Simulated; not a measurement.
`NB1B[SiH2]1` + `[F][GeH2][GaH2]` → `[GaH2][B]1B[SiH2]1` + `[NH2][GeH2][F]`  (redistribution)

Gas-phase electronic energies from the program, PBE0-D4/def2-TZVP geometries. CBS: MP2 limit from def2 TZ/QZ plus the TZ coupled-cluster correction, frozen cores. Functionals use def2-TZVPP. HSE06 is defined as in plane-wave codes. For Ga, Ge outer-core shells are correlated without core-valence functions, which leaves a few kJ/mol of doubt a bond. Scalar relativity is left out up to krypton. One conformer a species, not always the lowest.

`NB1B[SiH2]1`:

```xyz
9

N    -1.320    1.338    0.145
B    -0.878    0.050    0.044
B    -0.241   -1.356   -0.029
Si    1.496   -0.686   -0.041
H    -1.779    1.691    0.970
H    -1.229    2.014   -0.594
H    -0.616   -2.433   -0.362
H     1.800    0.720    0.343
H     2.766   -1.338   -0.476
```

`[F][GeH2][GaH2]`:

Z-matrix (Å, degrees):
```
Ge
Ga 1 2.453
F 1 1.755 2 108.7
H 1 1.544 2 114.9 3 -116.8
H 1 1.544 2 114.9 3 116.8
H 2 1.570 1 118.5 3 179.8
H 2 1.566 1 120.6 3 -0.2
```

`[GaH2][B]1B[SiH2]1`:

Cartesian coordinates in Å:
```
Ga -0.834 -0.038 -1.853
B 0.070 0.752 -0.203
B 0.341 1.474 1.081
Si 0.537 -0.657 1.007
H -0.620 0.633 -3.258
H -1.707 -1.341 -1.752
H 0.671 1.957 2.107
H 1.361 -0.730 2.245
H 0.182 -2.050 0.626
```

`[NH2][GeH2][F]`:

```xyz
7

N     0.956    0.109    0.640
Ge   -0.668   -0.055   -0.146
F    -0.531   -0.167   -1.889
H     1.574   -0.685    0.555
H     1.463    0.959    0.441
H    -1.484    1.214    0.110
H    -1.310   -1.374    0.289
```

```tsv
level	ΔE (kJ/mol)
HSE06-D4	85.3
r2SCAN	81.3
HF/def2-SVP	104.7
HF/def2-TZVPP	93.4
```

(1) What does CCSD(T)/CBS give? (Best estimate.)

(2) What do rigid-rotor, harmonic-oscillator terms from PBE0-D4/def2-TZVP frequencies (298.15 K, 1 bar) make of the CCSD(T)/CBS value? (Estimate.)

Largest T1 diagnostic among the species: 0.015.

Results:

(1) Computed: +63.4 kJ/mol. The listed levels differ from it by 21.9, 17.9, 41.3, 30.0 kJ/mol.

(2) Computed: ΔZPE = +0.2 kJ/mol, ΔH = +63.1 kJ/mol, ΔS = -7 J/(mol·K), ΔG = +65.1 kJ/mol.

From BLYP to BHLYP (50 % exact exchange), in def2-TZVPP and without D4, ΔE moves by −8.4 kJ/mol. At CCSD(T), def2-SVP lies +19.9 kJ/mol from the extrapolated value and def2-TZVPP +1.9 kJ/mol. Leaving LDA and LC-ωPBE aside and taking each functional with its dispersion term where it has one, the values, not all of them listed here, spread over 34.1 kJ/mol, from PBE-QIDH to BLYP-D4.

Wall times of runs on species here (7 to 9 atoms): BLYP-D4/def2-TZVPP single point (4 runs), 1.6 to 3.9 s each on 2 threads; PBE0-D4/def2-TZVPP single point (4 runs), 2.4 to 7 s each on 2 threads; LC-wPBE/def2-TZVPP single point (4 runs), 2.2 to 5.5 s each on 2 threads; CCSD(T)/def2-TZVPP single point (4 runs), 3.3 s to 2.6 min each on 2 threads, plus one NVIDIA H100 GPU for 2 of the runs; PBE0-D4/def2-TZVP relaxation (4 runs), 17 s to 1.9 min each on 2 threads; PBE0-D4/def2-TZVP vibrational analysis (4 runs), 51 s to 3.6 min each on 2 threads. They ran on various AMD EPYC and Arm Neoverse processors. The hosts and some GPUs were shared, so the times are rough. The program was a development build.
